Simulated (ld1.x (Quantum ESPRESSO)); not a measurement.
PBE TM dataset for polonium (Po), scalar-relativistic all-electron reference.

Input for ld1.x (Quantum ESPRESSO) 7.5:

```
&input
   title='Po', zed=84., rel=1, dft='PBE', iswitch=3,
   config='[Xe] 4f14 5d10 6s2 6p4',
   nld=2, rlderiv=2.20, eminld=-3.0, emaxld=5.0, deld=0.02
 /
 &inputp
   pseudotype=2, tm=.true., lloc=0,
   nlcc=.true., new_core_ps=.true.,
   file_pseudopw='Po.UPF', file_wfcaegen='ae.wfc', file_wfcncgen='nc.wfc', file_beta='beta', file_chi='chi'
 /
2
6P  2  1   4.00   0.00  2.00  2.00  0.0
6S  1  0   2.00   0.00  1.50  1.50  0.0
 &test
   configts(1)='6s2 6p4'
 /
```

Command:

```bash
ld1.x < Po.in > Po.out
```

The program printed (shortened: banner, matrices, multipoles, cross overlaps and the repeated all-electron block are left out):

```
Program LD1 v.7.5
     --------------------------- All-electron run ----------------------------

     Po
     scalar relativistic calculation

     atomic number is 84.00
     dft =PBE   lsd =0 sic =0 latt =0  beta=0.20 tr2=1.0E-14
     Exchange-correlation= PBE
                           (   1   4   3   4   0   0   0)
     mesh =1283 r(mesh) =  98.90732 a.u. xmin = -7.00 dx = 0.01250
     1 Ry =  13.60569312 eV, c = 137.03599908

     n l     nl                  e(Ry)          e(Ha)          e(eV)
     1 0     1S 1( 2.00)     -6856.7292     -3428.3646    -93290.5530
     2 0     2S 1( 2.00)     -1237.4944      -618.7472    -16836.9692
     2 1     2P 1( 6.00)     -1055.2331      -527.6166    -14357.1782
     3 0     3S 1( 2.00)      -300.3408      -150.1704     -4086.3442
     3 1     3P 1( 6.00)      -248.4715      -124.2358     -3380.6275
     4 0     4S 1( 2.00)       -69.8521       -34.9261      -950.3868
     4 1     4P 1( 6.00)       -52.8670       -26.4335      -719.2927
     3 2     3D 1(10.00)      -197.2804       -98.6402     -2684.1359
     5 0     5S 1( 2.00)       -12.6350        -6.3175      -171.9081
     5 1     5P 1( 6.00)        -7.8046        -3.9023      -106.1875
     4 2     4D 1(10.00)       -33.7307       -16.8653      -458.9292
     4 3     4F 1(14.00)       -12.7249        -6.3624      -173.1306
     5 2     5D 1(10.00)        -2.4423        -1.2211       -33.2290
     6 0     6S 1( 2.00)        -1.2430        -0.6215       -16.9122
     6 1     6P 1( 4.00)        -0.4132        -0.2066        -5.6218

     final scf error:  3.5E-15 reached in  26 iterations

     Etot =  -44385.439249 Ry,  -22192.719625 Ha, -603894.665552 eV

     Ekin =   50552.861675 Ry,   25276.430837 Ha,  687806.722436 eV
     Encl = -111109.922887 Ry,  -55554.961443 Ha,-1511727.513715 eV
     Eh   =   16977.218309 Ry,    8488.609155 Ha,  230986.822401 eV
     Exc  =    -805.596347 Ry,    -402.798173 Ha,  -10960.696674 eV

     normalization and overlap integrals

     s(1S/1S) =  1.000000  <r> =   0.0155  <r2> =    0.0003  r(max) =   0.0095
     s(2S/2S) =  1.000000  <r> =   0.0654  <r2> =    0.0051  r(max) =   0.0554
     s(2P/2P) =  1.000000  <r> =   0.0597  <r2> =    0.0044  r(max) =   0.0465
     s(3S/3S) =  1.000000  <r> =   0.1687  <r2> =    0.0326  r(max) =   0.1563
     s(3P/3P) =  1.000000  <r> =   0.1711  <r2> =    0.0340  r(max) =   0.1563
     s(4S/4S) =  1.000000  <r> =   0.3700  <r2> =    0.1544  r(max) =   0.3479
     s(4P/4P) =  1.000000  <r> =   0.3954  <r2> =    0.1775  r(max) =   0.3703
     s(3D/3D) =  1.000000  <r> =   0.1551  <r2> =    0.0281  r(max) =   0.1280
     s(5S/5S) =  1.000000  <r> =   0.8092  <r2> =    0.7329  r(max) =   0.7552
     s(5P/5P) =  1.000000  <r> =   0.9208  <r2> =    0.9546  r(max) =   0.8346
     s(4D/4D) =  1.000000  <r> =   0.4143  <r2> =    0.1979  r(max) =   0.3750
     s(4F/4F) =  1.000000  <r> =   0.4290  <r2> =    0.2190  r(max) =   0.3351
     s(5D/5D) =  1.000000  <r> =   1.1747  <r2> =    1.5909  r(max) =   0.9942
     s(6S/6S) =  1.000000  <r> =   2.0552  <r2> =    4.7726  r(max) =   1.7890
     s(6P/6P) =  1.000000  <r> =   2.8232  <r2> =    9.2081  r(max) =   2.2972

     ------------------------ End of All-electron run ------------------------

     --------------------- Generating NC pseudopotential ---------------------

      Generating local pot.: lloc=0, matching radius rcloc =   1.5000

      Computing core charge for nlcc:

       r > 1.64 : true rho core
      Core charge pseudized with two Bessel functions
      Integrated core pseudo-charge :  18.60

      Wfc   6P  rcut= 2.002  Using Troullier-Martins method

     ------------------- End of pseudopotential generation -------------------

     Computing logarithmic derivative in   2.19889
     Computing logarithmic derivative in   2.19889
     Computing the partial wave expansion
       no projector for channel:   0
     R is outside the sphere for l=    1 j= 0.00

     ---------------------- Testing the pseudopotential ----------------------

     Po
     scalar relativistic calculation

     atomic number is 84.00   valence charge is  6.00
     dft =PBE   lsd =0 sic =0 latt =0  beta=0.20 tr2=1.0E-14
     mesh =1283 r(mesh) =  98.90732 xmin = -7.00 dx = 0.01250

     n l     nl             e AE (Ry)        e PS (Ry)    De AE-PS (Ry)
     1 0     6S   1( 2.00)       -1.24302       -1.24302       -0.00001
     2 1     6P   1( 4.00)       -0.41319       -0.41319       -0.00000

     eps = 5.5E-16  iter = 16

     Etot =  -44385.439249 Ry,  -22192.719625 Ha, -603894.665552 eV
     Etotps =   -49.673878 Ry,     -24.836939 Ha,    -675.847546 eV

     Ekin =       4.453754 Ry,       2.226877 Ha,      60.596407 eV
     Encl =     -29.304550 Ry,     -14.652275 Ha,    -398.708710 eV
     Ehrt =      12.674433 Ry,       6.337217 Ha,     172.444449 eV
     Ecxc =     -38.090692 Ry,     -19.045346 Ha,    -518.250267 eV
     (Ecc =     -33.504614 Ry,     -16.752307 Ha,    -455.853499 eV)
     Epseu=       0.593176 Ry,       0.296588 Ha,       8.070576 eV

     ---------------------- End of pseudopotential test ----------------------
```

Generation and configuration tests took about 1.6 s on one core of a shared server CPU.

Transferability test of the new file with ld1.x, input:

```
&input
   title='Po', zed=84., rel=1, dft='PBE', iswitch=2,
   config='[Xe] 4f14 5d10 6s2 6p4'
 /
 &test
   file_pseudo='Po.UPF', nconf=8,
   configts(1)='6s2 6p4',
   configts(2)='6s2 6p3',
   configts(3)='6s2 6p2',
   configts(4)='6s2 6p1',
   configts(5)='6s2 6p4.3',
   configts(6)='6s0 6p6',
   configts(7)='6s1 6p5',
   configts(8)='6s1 6p4'
 /
```

```bash
ld1.x < Po.test.in > Po.test.out
```

Pseudopotential blocks of its output, shortened (energy terms left out):

```
     ---------------------- Testing the pseudopotential ----------------------

     n l     nl             e AE (Ry)        e PS (Ry)    De AE-PS (Ry)
     1 0     6S   1( 2.00)       -1.24302       -1.24302       -0.00001
     2 1     6P   1( 4.00)       -0.41319       -0.41319       -0.00000

     eps = 5.9E-16  iter = 16

     Etot =  -44385.439249 Ry,  -22192.719625 Ha, -603894.665552 eV
     Etotps =   -49.673878 Ry,     -24.836939 Ha,    -675.847546 eV

     ---------------------- End of pseudopotential test ----------------------

          ---------------------- Testing the pseudopotential ----------------------

     n l     nl             e AE (Ry)        e PS (Ry)    De AE-PS (Ry)
     1 0     6S   1( 2.00)       -1.83613       -1.83788        0.00175
     2 1     6P   1( 3.00)       -0.95326       -0.95426        0.00100

     eps = 3.1E-16  iter = 12

     Etot =  -44384.762375 Ry,  -22192.381188 Ha, -603885.456212 eV
     Etotps =   -48.996320 Ry,     -24.498160 Ha,    -666.628897 eV
     dEtot_ae =       0.676874 Ry
     dEtot_ps =       0.677558 Ry,   Delta E=      -0.000684 Ry

     ---------------------- End of pseudopotential test ----------------------

          ---------------------- Testing the pseudopotential ----------------------

     n l     nl             e AE (Ry)        e PS (Ry)    De AE-PS (Ry)
     1 0     6S   1( 2.00)       -2.49657       -2.50319        0.00662  !
     2 1     6P   1( 2.00)       -1.55497       -1.55932        0.00435

     eps = 1.2E-15  iter =  9

     Etot =  -44383.513257 Ry,  -22191.756629 Ha, -603868.461098 eV
     Etotps =   -47.744176 Ry,     -23.872088 Ha,    -649.592603 eV
     dEtot_ae =       1.925992 Ry
     dEtot_ps =       1.929703 Ry,   Delta E=      -0.003711 Ry

     ---------------------- End of pseudopotential test ----------------------

          ---------------------- Testing the pseudopotential ----------------------

     n l     nl             e AE (Ry)        e PS (Ry)    De AE-PS (Ry)
     1 0     6S   1( 2.00)       -3.20711       -3.22326        0.01615  !
     2 1     6P   1( 1.00)       -2.20354       -2.21510        0.01156  !

     eps = 2.2E-17  iter =  9

     Etot =  -44381.638436 Ry,  -22190.819218 Ha, -603842.952859 eV
     Etotps =   -45.860845 Ry,     -22.930422 Ha,    -623.968579 eV
     dEtot_ae =       3.800813 Ry
     dEtot_ps =       3.813034 Ry,   Delta E=      -0.012221 Ry

     ---------------------- End of pseudopotential test ----------------------

          ---------------------- Testing the pseudopotential ----------------------

     n l     nl             e AE (Ry)        e PS (Ry)    De AE-PS (Ry)
     1 0     6S   1( 2.00)       -1.08273       -1.08259       -0.00014
     2 1     6P   1( 4.30)       -0.26701       -0.26696       -0.00005

     eps = 3.1E-15  iter = 19

     Etot =  -44385.541015 Ry,  -22192.770507 Ha, -603896.050142 eV
     Etotps =   -49.775682 Ry,     -24.887841 Ha,    -677.232656 eV
     dEtot_ae =      -0.101765 Ry
     dEtot_ps =      -0.101804 Ry,   Delta E=       0.000038 Ry

     ---------------------- End of pseudopotential test ----------------------

          ---------------------- Testing the pseudopotential ----------------------

     n l     nl             e AE (Ry)        e PS (Ry)    De AE-PS (Ry)
     1 0     6S   1( 0.00)       -1.38156       -1.39363        0.01207  !
     2 1     6P   1( 6.00)       -0.50474       -0.50601        0.00127

     eps = 3.3E-15  iter =  7

     Etot =  -44383.731763 Ry,  -22191.865882 Ha, -603871.434025 eV
     Etotps =   -47.955999 Ry,     -23.977999 Ha,    -652.474603 eV
     dEtot_ae =       1.707486 Ry
     dEtot_ps =       1.717880 Ry,   Delta E=      -0.010394 Ry

     ---------------------- End of pseudopotential test ----------------------

          ---------------------- Testing the pseudopotential ----------------------

     n l     nl             e AE (Ry)        e PS (Ry)    De AE-PS (Ry)
     1 0     6S   1( 1.00)       -1.31456       -1.31991        0.00536  !
     2 1     6P   1( 5.00)       -0.46037       -0.46086        0.00050

     eps = 2.0E-15  iter = 15

     Etot =  -44384.597246 Ry,  -22192.298623 Ha, -603883.209513 eV
     Etotps =   -48.829360 Ry,     -24.414680 Ha,    -664.357289 eV
     dEtot_ae =       0.842003 Ry
     dEtot_ps =       0.844518 Ry,   Delta E=      -0.002515 Ry

     ---------------------- End of pseudopotential test ----------------------

          ---------------------- Testing the pseudopotential ----------------------

     n l     nl             e AE (Ry)        e PS (Ry)    De AE-PS (Ry)
     1 0     6S   1( 1.00)       -1.91203       -1.92024        0.00821  !
     2 1     6P   1( 4.00)       -1.00805       -1.01035        0.00230

     eps = 6.1E-15  iter = 11

     Etot =  -44383.869002 Ry,  -22191.934501 Ha, -603873.301247 eV
     Etotps =   -48.099540 Ry,     -24.049770 Ha,    -654.427586 eV
     dEtot_ae =       1.570247 Ry
     dEtot_ps =       1.574338 Ry,   Delta E=      -0.004091 Ry

     ---------------------- End of pseudopotential test ----------------------
```
